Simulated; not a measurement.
A run for the program: U-B3LYP/cc-pVTZ on BFH4O (SMILES BF.O), a point of a bond scan (R = 1.376 Å).

Input:
```yaml
crystal:
  periodic: [false, false, false]
  atoms:
    - {symbol: B, position_ang: [-0.69712148, 0.24214872, 0.15347662]}
    - {symbol: H, position_ang: [-0.93346097, 0.39114783, 1.32104340]}
    - {symbol: H, position_ang: [-1.54976694, -0.17853158, -0.57952617]}
    - {symbol: F, position_ang: [0.15679436, 1.16836710, -0.40105240]}
    - {symbol: O, position_ang: [0.34632678, -1.19622151, 0.24625223]}
    - {symbol: H, position_ang: [1.12413546, -0.97129229, 0.77640151]}
    - {symbol: H, position_ang: [0.66293638, -1.39759941, -0.64584812]}
basis:
  gaussian:
    orbitals: cc-pVTZ
hamiltonian:
  xc: {name: B3LYP}
magnetization: {spin_polarized: true, initial_magnetization: 0}
```

The head of its log:

```
WARN dft: RAYON_NUM_THREADS=1 ignored (pool sized by the plan → 1); use --threads N
Functional definition: B3LYP
integrals: 0.04 GiB planned
765 factors; their error is unknown
mean field: 0.57 GiB planned
mean field evaluation 1: about -5504.8193 eV, gradient 3.7e1 eV
mean field evaluation 2: about -5500.6528 eV, gradient 5.3e1 eV
```

**Question.** Give the final energy of this run.

**Answer.** -202.4573 hartree.
